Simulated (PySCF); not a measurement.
How methods differ on the ionisation energy of Rf⁹⁶⁺

Rf⁹⁶⁺ [He] 2s2 2p4 (3P) → Rf⁹⁷⁺ [He] 2s2 2p3 (4S), as a difference of total energies. All numbers are calculated (PySCF 2.14, scalar relativity by spin-free X2C-1e, in an uncontracted even-tempered set (17 s from 91 bohr⁻², ratio 2.2; 14 p from 120 bohr⁻², ratio 2.2; 5 d from 450 bohr⁻², ratio 2.4; 5 f from 670 bohr⁻², ratio 2.4; 4 g from 1000 bohr⁻², ratio 2.4)). Correlated levels: nothing frozen; virtual orbitals above 40 to 60 times the deepest correlated orbital energy dropped. The calculations carry no spin-orbit coupling.

| method | ionisation energy (eV) |
| --- | --- |
| UHF | 36103.3 |
| LDA | 36088.2 |
| PBE | 36108.2 |
| PBE0 | 36107.5 |
| r2SCAN | 36113.6 |
| B2PLYP | 36107.9 |
| M06-L | 36114.1 |
| MP2 (all electrons) | 36105.4 |
| SCS-MP2 (all electrons) | 36105.5 |

Question: How much does correlation contribute at MP2 (all electrons)?

Answer: 36105.4 − (36103.3) = 2.1 eV, measured against UHF.

Spin-orbit coupling is strong in these open shells (close to jj coupling). The scalar numbers leave it out and a first-order estimate fails, so it can dominate the gap to the real levels.

For this ion Breit and QED terms and the two-electron picture change, all absent here, outweigh the differences among the correlated methods.

For comparison: 34100 ± 400 eV (theoretical estimate listed by NIST; NIST Atomic Spectra Database, ionization energies).
